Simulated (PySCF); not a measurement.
**Telling isomers of C6H9N3 apart by NMR**

How the numbers were obtained: structure optimised with GFN2-xTB, shielding tensors at PBE0/pcSseg-1 (GIAO), in PySCF 2.14 (non-relativistic, single conformer, isolated molecule, rapidly exchanging positions averaged).

References, each an isolated molecule treated in the same way: TMS for ¹H (σ = 31.72 ppm), ¹³C (σ = 186.93 ppm). Where no couplings were computed, multiplicities follow the n + 1 count of equivalent neighbours, and m marks all less simple cases (inequivalent or close neighbours, rings, F or P nearby). Shifts are as computed. Against solution values, carbons near 30 ppm lie about +3 ppm off and those near 130 ppm about +5 ppm. Of 1211 compounds with measured shifts, 218 miss one by over three times the rms of a fit or turn the order of signals round; such compounds aren't used in these exercises.

(1) Tabulate the signals of `Cn1nncc1C1CC1`, `CCc1ncnc(C)n1`, `Cn1ncc(C2CC2)n1`, `C=Cc1nn(C)nc1C`, `CCCc1ncncn1` and their relative energies.

(2) What is the quickest way to tell C=Cc1nn(C)nc1C from CCCc1ncncn1?

(3) What is the quickest way to tell Cn1nncc1C1CC1 from Cn1ncc(C2CC2)n1?

(4) What is the quickest way to tell Cn1nncc1C1CC1 from CCc1ncnc(C)n1?

## Answers

(1) 
```tsv
SMILES	carbon types	δC	δH	E rel. (kcal/mol)
Cn1nncc1C1CC1	1×C 2×CH 2×CH2 1×CH3	147.9, 130.1, 34.8, 14.9, 8.3	7.10 (s, 1H), 4.17 (s, 3H), 1.70 (m, 1H), 1.22 (m, 2H), 0.74 (m, 2H)	48.5
CCc1ncnc(C)n1	2×C 1×CH 1×CH2 2×CH3	187.7, 183.3, 172.4, 38.4, 28.8, 18.2	9.17 (s, 1H), 2.94 (q, 2H), 2.83 (s, 3H), 1.39 (t, 3H)	0.0
Cn1ncc(C2CC2)n1	1×C 2×CH 2×CH2 1×CH3	158.1, 136.2, 41.6, 13.6, 10.3	7.43 (s, 1H), 4.15 (s, 3H), 1.73 (m, 1H), 0.99 (m, 2H), 0.99 (m, 2H)	41.2
C=Cc1nn(C)nc1C	2×C 1×CH 1×CH2 2×CH3	148.1, 147.8, 131.1, 122.0, 41.5, 12.0	6.78 (m, 1H), 6.63 (m, 1H), 5.59 (m, 1H), 4.17 (s, 3H), 2.46 (s, 3H)	34.1
CCCc1ncncn1	1×C 2×CH 2×CH2 1×CH3	187.4, 172.7, 47.5, 30.8, 18.0	9.29 (s, 2H), 2.89 (t, 2H), 1.74 (m, 2H), 1.25 (t, 3H)	6.9
```

Energies are electronic energies at PBE0/pcSseg-1 on these geometries, without zero-point or thermal terms, each for the one conformer computed, which needn't be the lowest.

(2) Count the carbon signals: 6 against 5. The first has a terminal =CH2 carbon at 122.0 ppm, the second an sp3 CH2 on an aromatic ring at 47.5 ppm. Their most deshielded carbons lie at 148.1 and 187.4 ppm. In the proton spectra the most deshielded non-exchanging signals are 6.78 (m, 1H) and 9.29 (s, 2H).

(3) Both give the same number of carbon signals, with the same numbers of each carbon type, so the positions decide. The first has a substituted aromatic carbon next to a ring nitrogen (C) at 147.9 ppm, the second a substituted aromatic carbon next to a ring nitrogen (C) at 158.1 ppm.

(4) Count the carbon signals: 5 against 6. The first has a three-membered-ring carbon (CH) at 8.3 ppm, the second an aromatic CH between two ring heteroatoms at 172.4 ppm. Their most deshielded carbons lie at 147.9 and 187.7 ppm. In the proton spectra the most deshielded non-exchanging signals are 7.10 (s, 1H) and 9.17 (s, 1H).

Run times: 5 timed runs behind this (PBE0/pcSseg-1 NMR shielding; inputs of 18 atoms) took 28 s to 1.8 min of wall time each (median 60 s), on one thread of various Arm Neoverse processors (where recorded). Some hosts were shared with other jobs, which can slow a run.
